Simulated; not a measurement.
Consider the redistribution: `OP[SiH3]` + `C[Si](S)(Cl)Cl` → `OPS` + `C[Si]([SiH3])(Cl)Cl`.

Gas-phase electronic energies from the program, PBE0-D4/def2-TZVP geometries. CCSD(T)/CBS is the MP2 limit (def2-TZVPP, def2-QZVPP) plus CCSD(T) − MP2 in def2-TZVPP, frozen cores. One conformer a species, not always the lowest.

`OP[SiH3]`:

Z-matrix (Å, degrees):
```
Si
P 1 2.260
H 1 1.487 2 112.7
H 1 1.486 2 109.2 3 -121.7
H 1 1.488 2 106.5 3 120.4
O 2 1.666 1 99.0 3 45.3
H 2 1.427 1 92.7 3 -54.8
H 6 0.960 2 109.1 1 143.7
```

`C[Si](S)(Cl)Cl`:

Cartesian coordinates in Å:
```
C 0.189 -0.679 0.993
Si -0.397 0.065 -0.593
S 1.073 1.197 -1.620
Cl -0.924 -1.408 -1.909
Cl -2.047 1.216 -0.192
H 1.048 -1.326 0.805
H 0.485 0.107 1.692
H -0.610 -1.268 1.449
H 1.182 2.097 -0.626
```

`OPS`:

Z-matrix (Å, degrees):
```
P
S 1 2.112
O 1 1.647 2 105.9
H 1 1.417 2 91.7 3 -95.0
H 2 1.343 1 94.9 3 -106.8
H 3 0.961 1 110.2 2 104.3
```

`C[Si]([SiH3])(Cl)Cl`:

```xyz
11

C    -0.597    0.465   -1.599
Si   -0.590   -0.442    0.018
Si    1.187    0.050    1.454
Cl   -2.343   -0.019    1.014
Cl   -0.549   -2.466   -0.368
H    -0.646    1.543   -1.427
H     0.310    0.238   -2.164
H    -1.463    0.165   -2.194
H     2.473   -0.282    0.784
H     1.048   -0.751    2.696
H     1.170    1.499    1.787
```

| level | ΔE (kJ/mol) |
| --- | --- |
| HF/def2-TZVPP | 41.4 |
| HF/def2-QZVPP | 40.4 |

What does CCSD(T)/CBS give? (An estimate is asked.)

The program gave: +36.2 kJ/mol. The listed levels differ from it by 5.2, 4.2 kJ/mol.

Largest T1 diagnostic among the species: 0.014.

From BLYP to BHLYP (50 % exact exchange), in def2-TZVPP and without D4, ΔE moves by +11.0 kJ/mol. At CCSD(T), def2-SVP lies +7.6 kJ/mol from the extrapolated value and def2-TZVPP +1.9 kJ/mol. Leaving LDA and LC-ωPBE aside and taking each functional with its dispersion term where it has one, the values, not all of them listed here, spread over 12.7 kJ/mol, from PBE-D4 to ωB97M-V.

CCSD(T)/CBS has its own doubt, a few kJ/mol and more with outer-core shells, so smaller differences from it don't rank the levels.

Wall times of runs on species here (6 to 11 atoms): LC-wPBE/def2-TZVPP single point (3 runs), 1.8 to 2.8 s each; PBE-D4/def2-TZVPP single point (4 runs), 1.6 to 3.2 s each; B97M-V/def2-TZVPP single point (4 runs), 5.5 to 11 s each; wB97M-V/def2-TZVPP single point (4 runs), 6.5 to 16 s each; PBE0-D4/def2-TZVP relaxation (4 runs), 18 to 33 s each; PBE0-D4/def2-TZVP vibrational analysis (4 runs), 42 s to 3.2 min each. They ran on 2 to 4 threads of Arm Neoverse V2 or Intel Xeon at 2.6 GHz (where recorded). Some hosts were shared, so the times are rough. The program was a development build.
